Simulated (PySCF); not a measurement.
**Telling isomers of C$_{8}$H$_{11}$NSi apart by NMR**

Method: geometry: GFN2-xTB, GIAO PBE0/pcSseg-1 shieldings, in PySCF (isolated molecule, equivalent nuclei averaged, non-relativistic, one computed conformer).

Scale: 1H, 13C against TMS (reference shieldings calculated alike). Where no couplings were computed, multiplicities follow the n + 1 count of equivalent neighbours, and m marks all less simple cases (inequivalent or close neighbours, rings, F or P nearby). Shifts are as computed. Against solution values, carbons near 30 ppm lie about +3 ppm off and those near 130 ppm about +5 ppm. Of 1211 compounds with measured shifts, 218 miss one by over three times the rms of a fit or turn the order of signals round; such compounds aren't used in these exercises.

(1) Tabulate the signals of `c1cc(C2C[SiH2]C2)ccn1`, `c1ccc([C@@H]2CC[SiH2]2)nc1`, `C/N=C/C#CC1=C[SiH2][C@H]1C`, `C=C1C[C@](C#N)(C(=C)C)[SiH2]1` and their relative energies.

(2) What is the quickest way to tell c1ccc([C@@H]2CC[SiH2]2)nc1 from C=C1C[C@](C#N)(C(=C)C)[SiH2]1?

(3) What is the quickest way to tell c1cc(C2C[SiH2]C2)ccn1 from C=C1C[C@](C#N)(C(=C)C)[SiH2]1?

(4) What is the quickest way to tell c1cc(C2C[SiH2]C2)ccn1 from c1ccc([C@@H]2CC[SiH2]2)nc1?

Results:

(1) 
```json
{"SMILES": "c1cc(C2C[SiH2]C2)ccn1", "carbon types": "1×C 5×CH 2×CH2", "δC": "168.1, 156.1, 126.0, 42.1, 20.6", "δH": "8.93 (d, 2H), 7.39 (d, 2H), 5.09 (m, 1H), 4.93 (m, 1H), 3.49 (m, 1H), 2.22 (m, 2H), 1.48 (m, 2H)", "E rel. (kcal/mol)": "3.9"}
{"SMILES": "c1ccc([C@@H]2CC[SiH2]2)nc1", "carbon types": "1×C 5×CH 2×CH2", "δC": "173.3, 156.0, 142.0, 125.1, 123.7, 39.6, 31.5, 6.1", "δH": "8.93 (d, 1H), 7.70 (m, 1H), 7.08 (d, 1H), 7.07 (m, 1H), 5.05 (m, 1H), 4.85 (m, 1H), 3.27 (m, 1H), 3.17 (m, 1H), 2.77 (m, 1H), 1.59 (m, 1H), 1.48 (m, 1H)", "E rel. (kcal/mol)": "0.0"}
{"SMILES": "C/N=C/C#CC1=C[SiH2][C@H]1C", "carbon types": "3×C 3×CH 2×CH3", "δC": "159.2, 153.0, 148.4, 102.1, 93.4, 53.3, 36.0, 19.5", "δH": "8.00 (s, 1H), 6.72 (m, 1H), 4.87 (m, 1H), 4.53 (m, 1H), 3.90 (s, 3H), 2.49 (m, 1H), 1.41 (d, 3H)", "E rel. (kcal/mol)": "69.3"}
{"SMILES": "C=C1C[C@](C#N)(C(=C)C)[SiH2]1", "carbon types": "4×C 3×CH2 1×CH3", "δC": "151.3, 150.2, 138.9, 128.4, 116.3, 45.5, 30.4, 25.7", "δH": "6.32 (br s, 1H), 6.04 (br s, 1H), 5.37 (br s, 1H), 5.24 (m, 1H), 5.10 (br s, 1H), 5.04 (m, 1H), 3.52 (m, 1H), 3.35 (m, 1H), 2.06 (s, 3H)", "E rel. (kcal/mol)": "43.1"}
```

Energies are electronic energies at PBE0/pcSseg-1 on these geometries, without zero-point or thermal terms, each for the one conformer computed, which needn't be the lowest.

(2) Both give the same number of carbon signals, but DEPT or the intensities differ. The first has an aromatic CH next to a ring nitrogen at 156.0 ppm, the second a terminal =CH2 carbon at 138.9 ppm. Their most deshielded carbons lie at 173.3 and 151.3 ppm. In the proton spectra the most deshielded non-exchanging signals are 8.93 (d, 1H) and 6.32 (br s, 1H).

(3) Count the carbon signals: 5 against 8. The first has an aromatic CH next to a ring nitrogen at 156.1 ppm, the second a terminal =CH2 carbon at 138.9 ppm. Their most deshielded carbons lie at 168.1 and 151.3 ppm. In the proton spectra the most deshielded non-exchanging signals are 8.93 (d, 2H) and 6.32 (br s, 1H).

(4) Count the carbon signals: 5 against 8. The first has an sp3 CH2 bonded to Si at 20.6 ppm, the second an sp3 CH2 bonded to Si at 6.1 ppm. Their most deshielded carbons lie at 168.1 and 173.3 ppm.

Cost: 4 timed runs behind this (PBE0/pcSseg-1 NMR shielding; inputs of 21 atoms) took 62 s to 1.9 min of wall time each, on one thread of Arm Neoverse N1 or Intel Xeon 6975P-C. The hosts were shared with other jobs.
